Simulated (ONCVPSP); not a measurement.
**Building the ONCV potential for Gd (LDA (Perdew-Wang 92), scalar-relativistic).**

gadolinium, optimised norm-conserving Vanderbilt (ONCV), made with ONCVPSP 4.0.1 (LDA (Perdew-Wang 92), scalar-relativistic). Core [Xe], reference 4f6.5 5d1.5 6s2. Waves: 6s: rc 3.05 bohr, ncon 4, nbas 7, qcut 1.9 1/bohr, 2 projectors, debl 0.9 Ha; p scattering state at 0.24 Ha: rc 2.55 bohr, ncon 4, nbas 9, qcut 3 1/bohr, 2 projectors, debl 3.4 Ha; 5d: rc 2.45 bohr, ncon 3, nbas 6, qcut 4 1/bohr, 1 projector; 4f: rc 0.85 bohr, ncon 4, nbas 9, qcut 17.2 1/bohr, 2 projectors, debl 3.4 Ha. Local part: polynomial inside 0.75 bohr (lpopt 5, dvloc0 0 Ha). Core correction: Teter function fitted to the true core (icmod 2), fcfact 0.65.

All-electron outer shells of the reference configuration (LDA (PZ), scalar-relativistic, ld1.x):

| shell | level (eV) | outermost node (bohr) | outermost maximum (bohr) |
| --- | --- | --- | --- |
| 5p | -28.78 | 0.70 | 1.34 |
| 4f | -12.11 | – | 0.56 |
| 6s | -4.44 | 1.59 | 3.29 |
| 5d | -3.22 | 0.79 | 1.90 |

Task: Does the generator finish with these settings?

Result: No. ONCVPSP 4.0.1 stopped with "optimize: ERROR ps0norm > uunorm, code will stop": the continuity conditions at rc already need more norm inside rc than the all-electron wave has, so norm conservation cannot be met. It happened in the p channel.

The ONCVPSP run behind this lasted 0.82 s of wall time on one thread (processor not recorded).
